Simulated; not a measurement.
**Isomers**

Structures of C$_{2}$H$_{3}$NSi, singlet, relaxed at PBE0-D4/def2-TZVP (vibrations not checked; lower isomers may exist, and structures with a doubtful reference or unclear bonds are left out). Program: an electronic-structure code. Basis: def2-TZVPP. Cores are frozen in the correlated methods. B3LYP uses VWN-RPA correlation.

Q: Rank them by CCSD(T) energy, lowest first, and give each one's height above the lowest. Links in brackets join atoms within 1.22 times the sum of their covalent radii (1.1 for two metals). (To be estimated.)
A.
C₂H₃NSi ([NH][C][CH][SiH])
```
7
angstrom
C -0.3919 0.3259 -0.1121
Si 0.1780 1.5777 1.1167
C 0.3810 -0.7216 -0.3371
N 1.1623 -1.5970 -0.6051
H -1.3385 0.3965 -0.6371
H 1.4838 0.8405 1.4137
H 1.2121 -2.4742 -0.1056
```
B.
C₂H₃NSi (N=C=C=[SiH2])
```
7
angstrom
C -0.0937 0.0087 0.0081
C 0.4461 1.0249 -0.5432
N 0.8530 2.0471 -1.0810
Si -0.7953 -1.3200 0.7269
H 1.8504 2.1334 -1.2442
H -2.2495 -1.4402 0.9610
H -0.0210 -2.4903 1.1909
```
C.
C₂H₃NSi (C=[Si]=C=N)
```
7
angstrom
C -0.9889 1.1731 -0.1319
Si 0.2816 1.0856 1.0793
C 0.8032 -0.6071 0.3615
N 1.2192 -1.6377 0.0235
H -1.2392 0.4588 -0.9098
H -1.6363 2.0492 -0.1401
H 1.5603 -2.5218 -0.2825
```
D.
C₂H₃NSi (CC1=[Si]=N1)
```
7
angstrom
Si -1.9991 -0.7322 -1.2824
C -0.6214 -0.2061 -0.2454
C 0.7243 0.2264 0.1837
N -1.6865 -0.4043 0.4511
H 1.4607 -0.5288 -0.1030
H 0.7652 0.3918 1.2631
H 1.0001 1.1440 -0.3423
```

A: By the calculation: D (0.000 eV), A (0.937 eV), B (1.273 eV), C (1.355 eV). Heights count from the lowest.

Q: Do PBE-D4, r2SCAN-D4, PBE0-D4, B3LYP-D4, wB97M-V, HF, MP2 give the same order? (Judge from chemistry; the calculation decides.)

A: The calculation gives: All do.

T1 diagnostic: at most 0.020. The restricted Hartree–Fock reference is unstable towards an unrestricted one at one or more of these structures.

For scale, one of the runs: CCSD(T)/def2-TZVPP, 177 basis functions, launched by `dft run in.yaml --threads 2 --pin off --events-out ev --progress --plain --max-ram 4352MiB`. Hardware: 2 CPU threads of an Arm Neoverse V1, shared host. Wall time 43 s; peak host memory 1.6 GiB.
